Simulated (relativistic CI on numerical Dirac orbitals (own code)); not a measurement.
Level scheme of Md⁷⁺

Computed by Dirac-Coulomb-Breit CI, KLI orbitals optimised for each configuration, a model potential for QED, unscaled Slater integrals (own radial code, finite nucleus).

Configuration list (outside the closed core [Xe] 4f14 5d10): 5f8 6s2 6p6, 5f9 6s2 6p5, 5f7 6s2 6p6 6d, 5f7 6s2 6p6 7s, 5f8 6s 6p6 7s, 5f10 6p6, 5f11 6p5, 5f6 6s2 6p6 7s2, 5f5 6s2 6p6 6d 7s2. Double excitations out of closed p, d and f shells are left out; levels of such configurations are missing from the list, as are those of other unlisted configurations, and high levels can miss mixing partners.

The lowest level is 5f8 6s2 6p6 7F_6, with 63 % of that term; Hund's rules for 5f8 6s2 6p6 give 7F with J = 6, in agreement.

```csv
No.,Configuration,Term,J,E (eV),%,Next component (%),Lifetime (s)
1,5f8 6s2 6p6,7F,6,0.0000,63,26 5G,
2,5f8 6s2 6p6,7F,4,0.7781,34,32 5D,3.30e+04
3,5f8 6s2 6p6,7F,5,1.1995,75,15 5G,2.62e-02
4,5f8 6s2 6p6,7F,2,1.5874,43,24 5D,
5,5f8 6s2 6p6,7F,3,1.6895,61,21 5D,3.66e-02
6,5f8 6s2 6p6,7F,1,2.1298,62,26 5D,9.81e-02
7,5f8 6s2 6p6,7F,0,2.1646,59,27 5D,1.98e+02
8,5f8 6s2 6p6,3H,6,2.8691,19,18 7F,5.60e-03
9,5f8 6s2 6p6,7F,4,3.2203,51,14 3F,4.74e-03
10,5f8 6s2 6p6,5D,4,3.7259,33,16 5G,5.34e-03
11,5f8 6s2 6p6,5L,10,3.9609,60,29 3M,
12,5f8 6s2 6p6,5H,7,3.9661,27,19 3I,2.49e-02
13,5f8 6s2 6p6,7F,2,4.0135,39,25 3P,3.48e-03
14,5f8 6s2 6p6,5H,5,4.0634,28,17 5G,6.59e-03
15,5f9(6H°) 6p5,7I,9,4.2839,71,21 5K,
16,5f8 6s2 6p6,5L,8,4.3977,28,23 3K,1.17e+00
17,5f8 6s2 6p6,5G,3,4.4158,37,19 5H,7.82e-03
18,5f8 6s2 6p6,5L,9,4.6004,52,19 5K,2.85e-01
19,5f8 6s2 6p6,5L,6,4.6361,26,20 3K,9.14e-03
20,5f8 6s2 6p6,5G,2,4.6975,55,26 3F,1.17e-02
21,5f8 6s2 6p6,5G,5,4.9680,22,19 5F,4.95e-03
22,5f8 6s2 6p6,3H,6,5.0647,22,20 5I,6.13e-03
23,5f8 6s2 6p6,5I,7,5.2305,24,23 5L,4.02e-02
24,5f8 6s2 6p6,3P,0,5.2899,35,34 1S,2.57e-03
25,5f8 6s2 6p6,5D,3,5.3119,37,18 5F,7.62e-03
26,5f8 6s2 6p6,5F,4,5.3643,31,20 5G,1.86e-02
27,5f8 6s2 6p6,3G,5,5.3841,24,19 3H,4.67e-03
28,5f8 6s2 6p6,5P,2,5.5473,29,23 5D,2.15e-02
29,5f8 6s2 6p6,5H,7,5.6289,29,20 5L,1.52e-02
30,5f8 6s2 6p6,5L,8,5.6953,26,24 5I,4.10e-02
```

Energies count from the lowest computed level; lifetimes are radiative, by E1, M1, E2 decay to levels of this space only; some are left blank where a channel outside the calculation adds to the decay or the decay crosses a small, uncertain gap. Percentages are summed over parent terms; the parents shown are those of the largest component, closed shells are left out there.

The mean weight of the leading LS term, summed over parents, in these 30 levels is 40 %, and that of the leading jj configuration (from the same eigenvectors) 54 %, so jj coupling describes them better and the LS labels are nominal.

At this charge configurations can still be misplaced by up to about 7 % of their energy. Terms inside the open d or f shell come out 10 to 20 % too wide with unscaled integrals. Levels and lines within the n = 5 or 6 shells can be off by up to 10 % or somewhat more, and those that change n by about 2 %, since core polarisation is missing. Levels that differ in their count of f electrons can be misplaced by several ten thousand cm⁻¹, since the correlation energy of f electrons is missing or only estimated; rates across such gaps can be off by orders of magnitude.

LS names give the leading component of a level, which can be under half, so a name can repeat, a term be missing and a line seem to break the LS rules.

Run time: the run behind this took 20 s on one thread of Intel Xeon Platinum 8259CL (Skylake/Cascade Lake). The host was shared with other jobs, which can slow a run.
